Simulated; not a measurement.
Species: Og. Configuration: [Rn] 5f14 6d10 7s1 7p6 6f1 (a chosen configuration; the ground configuration is not known).

Calculated with a radial shooting solver on a logarithmic mesh with Libxc functionals: non-relativistic Kohn-Sham, SOGGA, spin-polarised, spherical densities, point nucleus; open shells are filled with parallel spins first (spin-orbit coupling, left out, can overturn this in heavy ions); relativity is left out, which matters for an element this heavy.

Energy parts (eV):
total: -1260468.07
kinetic: 1260275.49
electron-nucleus: -2981813.62
Hartree: 478572.10
exchange-correlation: -17502.04

Orbitals (lengths in bohr, moments of r in powers of bohr; r(max) is where P^2 peaks; r(90%) holds 90 % of the orbital's charge):
orbital,occ.,eigenvalue (eV),r(max),<r>,<r^4>,r(90%)
1s up,1,-168410.2,0.008503,0.01280,1.201e-07,0.0227
1s down,1,-168410.1,0.008503,0.01280,1.201e-07,0.0227
2s up,1,-30755.10,0.04571,0.05308,0.00001808,0.0811
2s down,1,-30755.09,0.04571,0.05308,0.00001808,0.0811
2p up,3,-29994.54,0.03527,0.04464,0.00001105,0.0718
2p down,3,-29994.53,0.03527,0.04464,0.00001105,0.0718
3s up,1,-8462.487,0.1217,0.1297,0.0005392,0.188
3s down,1,-8462.471,0.1217,0.1297,0.0005392,0.188
3p up,3,-8069.403,0.1135,0.1223,0.0004566,0.181
3p down,3,-8069.387,0.1135,0.1223,0.0004566,0.181
3d up,5,-7333.410,0.08757,0.1050,0.0002774,0.161
3d down,5,-7333.396,0.08757,0.1050,0.0002774,0.161
4s up,1,-2485.711,0.2574,0.2656,0.008775,0.376
4s down,1,-2485.691,0.2574,0.2656,0.008775,0.376
4p up,3,-2288.858,0.2526,0.2621,0.008594,0.375
4p down,3,-2288.839,0.2526,0.2621,0.008594,0.375
4d up,5,-1917.851,0.2384,0.2526,0.007939,0.369
4d down,5,-1917.832,0.2384,0.2526,0.007939,0.369
4f up,7,-1393.513,0.1939,0.2306,0.006092,0.348
4f down,7,-1393.495,0.1939,0.2306,0.006092,0.348
5s up,1,-663.6454,0.4972,0.5109,0.1162,0.714
5s down,1,-663.6093,0.4972,0.5109,0.1161,0.714
5p up,3,-574.7107,0.5028,0.5202,0.1275,0.732
5p down,3,-574.6733,0.5028,0.5202,0.1275,0.732
5d up,5,-411.5336,0.5136,0.5413,0.1570,0.774
5d down,5,-411.4928,0.5136,0.5413,0.1569,0.774
5f up,7,-197.5859,0.5316,0.5894,0.2482,0.871
5f down,7,-197.5372,0.5315,0.5894,0.2481,0.871
6s up,1,-137.8691,0.9670,1.018,1.824,1.42
6s down,1,-137.7584,0.9670,1.018,1.819,1.42
6p up,3,-105.2162,1.013,1.081,2.371,1.52
6p down,3,-105.0834,1.012,1.080,2.359,1.52
6d up,5,-50.6992,1.137,1.265,4.834,1.82
6d down,5,-50.4609,1.136,1.262,4.771,1.81
6f up,1,-0.3447,1.786,13.49,125800,23.9
7s up,1,-19.9256,2.090,2.311,50.78,3.28
7p up,3,-11.9700,2.353,2.668,94.99,3.84
7p down,3,-11.3265,2.364,2.693,99.49,3.88

The highest occupied level is 6f up at -0.345 eV. Spin moment in Bohr magnetons: 2. The density falls to 0.001 e/bohr^3 at r = 4.75 bohr. Virial ratio -V/T = 2.00015. The spin density at the nucleus is 55.50 e/bohr^3 (1s 0.08, 2s 0.02, 3s 0.01, 4s -0.01, 5s 0.00, 6s -0.21, 7s 55.61). Summed over all electrons, <r^2> = 348.8 bohr^2, which gives a Langevin (diamagnetic) susceptibility term of -276 x 10^-6 cm^3/mol.

Run on one thread of a shared host, so times are rough (Arm Neoverse V2): 1 s of CPU time, 1 s wall, 58 iterations on 2728 mesh points.

Empty levels of this run are not shown, since the potential may be unsettled where no density lies.
